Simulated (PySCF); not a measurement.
Indirect couplings

Geometry:
```csv
atom,x (Å),y (Å),z (Å)
Cu1,-0.008,0.012,-2.774
C2,-0.005,0.005,-0.916
N3,0.001,-0.002,0.250
C4,0.005,-0.007,1.656
H5,0.289,0.986,2.033
H6,0.724,-0.751,2.027
H7,-0.997,-0.259,2.032
H8,-0.009,0.017,-4.308
```

Indirect spin–spin couplings were computed at PBE/pcJ-1 (pcSseg-1 on Cu) (PySCF) on a PBE0-D3(BJ)/def2-SVP structure, for the isolated molecule, without vibrational or relativistic corrections. Couplings are averaged over pairs made equivalent by symmetry, fast rotation or ring inversion, so a value needn't be that of the named pair in this geometry, while other rotamers aren't included; one pair stands for each set, and the list holds those of at least 0.8 Hz over up to four bonds.

Isotopes: 13C, 1H, 15N.

| pair | bonds | J (Hz) |
| --- | --- | --- |
| C2, N3 | 1 | ? |
| N3, C4 | 1 | -14.2 |
| C4, H5 | 1 | 137.4 |
| C2, C4 | 2 | -3.5 |
| C2, H8 | 2 | 64.2 |
| N3, H5 | 2 | ? |
| H5, H6 | 2 | ? |
| C2, H5 | 3 | 3.2 |
| N3, H8 | 3 | -6.0 |
| C4, H8 | 4 | 1.3 |

Question: Estimate the withheld couplings, with signs.

Answer: 
- 1J(C2,N3) = -25.6 Hz (bond length 1.166 Å)
- 2J(N3,H5) = 2.3 Hz
- 2J(H5,H6) = -14.4 Hz

Run time: the PBE/pcJ-1 Cu:pcSseg-1 indirect spin-spin coupling run behind this (8 atoms in its input) took 21 s on one thread (processor not recorded).
